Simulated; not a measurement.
**Redistribution: CH2BrF + C4H9FO → CH3Br + C4H8F2O**

Species: CH2BrF (bromofluoromethane) `FCBr`, singlet; C4H9FO `CCCOCF`, singlet; CH3Br `CBr`, singlet; C4H8F2O `FCCCOCF`, singlet. The partners trade F for H; both sit on C, so the bond types are kept.

Shapes, held fixed at every level: PBE0-D4/def2-TZVP. Flexible molecules stand in one conformer, not always the lowest. Programs: an electronic-structure code. Electronic energies: no zero-point or thermal term.

| level | kind | ΔE (kJ/mol) | less CCSD(T)/def2-TZVPP |
| --- | --- | --- | --- |
| HF/def2-TZVPP | Hartree–Fock | -19.8 | -4.3 |
| PBE-D4/def2-TZVPP | GGA | -8.4 | +7.1 |
| B3LYP-D4/def2-TZVPP | global hybrid | -13.3 | +2.2 |
| PBE0-D4/def2-TZVPP | global hybrid | -11.9 | +3.6 |
| wB97X-V/def2-TZVPP | range-separated hybrid | -15.7 | -0.2 |
| MP2/def2-TZVPP | perturbation theory | -14.4 | +1.1 |
| CCSD(T)/def2-TZVPP | coupled cluster or CI | -15.5 | 0.0 |

The highest level, CCSD(T)/def2-TZVPP, gives ΔE = -15.5 kJ/mol; the levels span -19.8 to -8.4. The column of differences is taken from that level and isn't an error. No measured value is set beside it here. Relativity is left out for Br. Outer-core shells of Br are correlated in most correlated rows, in sets that cover them unevenly.

Time and hardware: 22 timed runs behind this (inputs of 5 to 15 atoms) took 0.8 to 26 s of wall time each (median 3 s), on 2 threads of AMD EPYC 7R13 (where recorded), plus one NVIDIA H100 GPU for 10 of the runs. Some hosts and some GPUs were shared, and the program was a development build.
